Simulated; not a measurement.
Species: Fe6+. Configuration: [Ne] 3s1 3p6 3d2 4s1 (not the ground configuration). All-electron calculation, non-relativistic Kohn-Sham, LDA (Slater exchange, Perdew-Wang correlation), spin-polarised, spherical densities, point nucleus; open shells are filled with parallel spins first. Program: a radial shooting solver on a logarithmic mesh with Libxc functionals.

Normalised radial functions P(r) = r R(r), r in bohr:

r,3d down
0.0022,0.0000
0.002501,0.0000
0.00282,0.0000
0.003205,0.0000
0.003642,0.0000
0.00414,0.0000
0.004705,0.0000
0.005305,0.0000
0.006029,0.0000
0.006853,0.0001
0.007788,0.0001
0.008852,0.0001
0.01006,0.0002
0.01134,0.0003
0.01289,0.0004
0.01465,0.0006
0.01665,0.0008
0.01893,0.0012
0.02134,0.0017
0.02426,0.0024
0.02757,0.0034
0.03133,0.0049
0.03561,0.0070
0.04015,0.0096
0.04563,0.0135
0.05186,0.0189
0.05895,0.0262
0.067,0.0362
0.07554,0.0486
0.08585,0.0660
0.09758,0.0889
0.1109,0.1185
0.126,0.1563
0.1433,0.2036
0.1615,0.2577
0.1836,0.3268
0.2086,0.4079
0.2371,0.5005
0.2695,0.6028
0.3039,0.7045
0.3454,0.8142
0.3925,0.9187
0.4461,1.0100
0.5071,1.0796
0.5717,1.1179
0.6498,1.1239
0.7385,1.0902
0.8394,1.0173
0.954,0.9098
1.076,0.7850
1.222,0.6376
1.389,0.4885
1.579,0.3504
1.795,0.2334
2.04,0.1429
2.3,0.0827
2.614,0.0415
2.971,0.0184
3.377,0.0071
3.838,0.0023
4.327,0.0007
4.918,0.0002
5.589,0.0000

3d down (empty): eigenvalue -118.70 eV, 0 radial nodes, <r> = 0.795 bohr, 90 % of the charge inside 1.27 bohr.

Time and hardware: the calculation behind this took 0.15 s (wall time) on one thread (processor not recorded).
